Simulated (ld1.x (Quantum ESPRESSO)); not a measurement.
**Pseudopotential generation for rhodium: ultrasoft, PBEsol, fully relativistic.**

- Element: rhodium (Rh)
- Generator: ld1.x (Quantum ESPRESSO) 7.5
- Type: ultrasoft
- Functional: PBEsol
- Relativity: fully relativistic
- Frozen core: [Kr]
- Valence charge: 9
- Reference configuration: 4d8 5s0.75 5p0.25
- Partial waves: 5s (bound): rcut 2.25, rcutus 2.55 bohr; 5s channel at 1 Ry: rcut 2.25, rcutus 2.55 bohr; 5p (bound): rcut 2.50, rcutus 3.35 bohr; 5p channel at 0.35 Ry: rcut 2.50, rcutus 3.35 bohr; 4d (bound): rcut 1.10, rcutus 1.55 bohr; 4d channel at -0.05 Ry: rcut 1.10, rcutus 1.55 bohr
- Local potential: all-electron potential smoothed inside 2.50 bohr (lloc = -1)
- Core correction: none
- Augmentation charge: PSQ, inside the norm-conserving radii

Open shells are filled in proportion to 2j + 1 (rel_dist='average').

All-electron outer shells of the reference configuration (PBEsol, scalar-relativistic, ld1.x):

```csv
shell,level (eV),outermost node (bohr),outermost maximum (bohr)
4s,-82.91,0.47,0.88
4p,-50.86,0.47,0.94
4d,-6.42,0.46,1.15
5s,-4.66,1.19,2.63
5p,-1.06,1.35,3.78
```

Question: Does this generation succeed?

Answer: No. ld1.x (Quantum ESPRESSO) 7.5 stopped with "chargeps: negative rho": the spherical valence density built from the smooth waves and the augmentation charge turned negative at some radius.

Run time: the run behind this lasted 0.19 s of wall time on one thread (processor not recorded).
